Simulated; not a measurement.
The gradient vanishes at this geometry of [AlH4]− (point group Td).

```xyz
5

Al     0.0000     0.0000     0.0000
H      1.3429     0.0000    -0.9495
H      0.0000     1.3429     0.9496
H     -1.3429     0.0000    -0.9495
H      0.0000    -1.3429     0.9496
```
Charge -1, spin multiplicity 1.

Q: Minimum or saddle, according to r2SCAN/def2-TZVPD, restricted?

A: Minimum. Modes (cm⁻¹): 756, 756, 766, 766, 766, 1647 (the lowest ones).
